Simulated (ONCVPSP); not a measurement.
# Pseudopotential generation for Zr: ONCV, revPBE, fully relativistic.

* Element: zirconium
* Generator: ONCVPSP 4.0.1
* Type: optimised norm-conserving Vanderbilt (ONCV)
* Functional: revPBE
* Relativity: fully relativistic
* Frozen core: [Kr]
* Valence charge: 4
* Reference configuration: 4d2 5s1 (charge +1)
* Partial waves: 5s: rc 2.85 bohr, ncon 4, nbas 9, qcut 1.9 1/bohr, 1 projector; p scattering state at 0.05 Ha: rc 2.95 bohr, ncon 4, nbas 7, qcut 3.3 1/bohr, 2 projectors, debl 1.5 Ha; 4d: rc 2.85 bohr, ncon 5, nbas 9, qcut 4.4 1/bohr, local
* Local potential: the d channel
* Core correction: Teter function, fcfact 1.75, rcfact 1

Open shells are filled in proportion to 2j + 1.

All-electron outer shells of the reference configuration (revPBE, scalar-relativistic, ld1.x):

```tsv
shell	level (eV)	outermost node (bohr)	outermost maximum (bohr)
4p	-39.11	0.56	1.17
4d	-9.92	0.58	1.59
5s	-9.84	1.46	3.00
```

Results:

```
Cutoffs needed             : 9.2 Ha and 22 Ha (the cutoffs (Ha) at which the residual kinetic energy of the hardest occupied pseudo-wave falls to 1 and 0.1 mHa per electron)
Ghost test                 : ghosts flagged at negative energy: s at -29.1 eV, p3/2 at -18.2 eV, p1/2 at -18.8 eV; no localised positive-energy state flagged; a true bound ghost makes a file unfit for plane-wave use
Configuration tests        : 1 of 4 tests not solved or not reliable
rms error of d²Exc/dni dnj : 16.53 mHa without and 14.68 mHa with the model core
```

Generation and tests took about 4.7 s on one core of a shared server CPU.
